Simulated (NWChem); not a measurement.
```csv
,SMILES,formula,geometry optimised at
A,[OH][Be][SiH3],BeSiH4O,PBE0/def2-SVP
B,FC(C)F,C2H4F2,PBE0/def2-SVP
C,O[Te][SiH3],SiH4TeO,PBE0/def2-SVP
D,[F][Sb]([Cl])[Cl],SbCl2F,PBE0/def2-SVP
```

Task: Rank by vertical ionisation energy (ΔSCF), lowest first, as NWChem gives it at PBE/def2-SVP; def2 core potentials past Kr. Flexible species stand in one conformer each, which need not be the lowest.

Result: C (8.37 eV), A (10.09 eV), D (10.47 eV), B (11.54 eV)
